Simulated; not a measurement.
Reactions of C2H2OSe (`OC#C[SeH]`).

Computed with an electronic-structure code on PBE0-D4/def2-TZVP structures; ΔE is electronic, products minus reactants. CCSD(T)/CBS adds triple-zeta CCSD(T) − MP2 to the extrapolated MP2 energy (def2 sets, frozen cores). This one scheme is used for every species. Functionals use def2-TZVPP. B3LYP here is the variant with VWN-RPA as its local correlation; programs differ in this. For Ge, Se outer-core shells are correlated without core-valence functions, which leaves a few kJ/mol of doubt a bond. Scalar relativity is left out up to krypton. One conformer a species, not always the lowest.

| reaction | CCSD(T)/CBS(def2) (kJ/mol) |
| --- | --- |
| `OC#C[SeH]` + PH₃ → `P[SeH]` + `C#CO` | -59 |
| `OC#C[SeH]` + `[CH3][AlH][OH]` → `[CH3][Al]([OH])[SeH]` + `C#CO` | -171 |
| `OC#C[SeH]` + `[CH3][AlH][SiH3]` → `[CH3][AlH][SiH2][SeH]` + `C#CO` | -108 |
| `OC#C[SeH]` + CH₃SH → `CSC#C[SeH]` + H₂O | ? |
| `OC#C[SeH]` + `C#CSC` → `CSC#C[SeH]` + `C#CO` | ? |
| `OC#C[SeH]` + `[CH3][GeH2][Cl]` → `[CH3][GeH]([Cl])[SeH]` + `C#CO` | -109 |

Question: Fill in the missing values. (An estimate is asked.)

Answer: Computed: `OC#C[SeH]` + CH₃SH → `CSC#C[SeH]` + H₂O: -84.7 kJ/mol; `OC#C[SeH]` + `C#CSC` → `CSC#C[SeH]` + `C#CO`: -8.1 kJ/mol.

Largest T1 diagnostic: 0.013, for `C#CO`.

Wall-clock times of runs on species here (3 to 11 atoms): PBE0-D4/def2-TZVPP single point (14 runs), 0.2 to 4.2 s each; PBE0-D4/def2-TZVP vibrational analysis (14 runs), 0.8 s to 2.9 min each. They ran on 2 to 4 threads of various AMD EPYC, Arm Neoverse and Intel Xeon processors (where recorded). Some hosts were shared, and the program was a development build.
